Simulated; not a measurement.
Cartesian coordinates in Å:
```
C -0.864 0.216 1.480
Ge 0.607 0.101 0.248
F 1.363 -1.452 0.442
N -0.058 0.120 -1.452
C 0.230 -0.251 -2.558
O 0.440 -0.582 -3.653
H -1.402 1.152 1.329
H -1.543 -0.618 1.302
H -0.499 0.172 2.506
H 1.727 1.141 0.355
```

The species carries charge 0 and has multiplicity 1.

Task: List the CAM-B3LYP/def2-TZVPP orbital energies in eV. (Best estimate.)

Result: the program gave: Occupied: -10853.54, -1357.67, -1208.65, -1208.63, -1208.60, -672.90, -523.79, -392.06, -282.75, -279.34, -172.59, -122.95, -122.89, -122.80, -36.87, -36.54, -36.41, -36.39, -36.39, -33.29, -32.54, -27.75, -22.17, -18.64, -16.03, -15.21, -14.90, -14.80, -14.14, -13.62, -13.35, -13.27, -12.57, -11.32, -10.38, -9.98. Lowest empty: 1.22, 1.50, 1.63, 1.90, 2.64, 3.25, 3.59, 3.65.
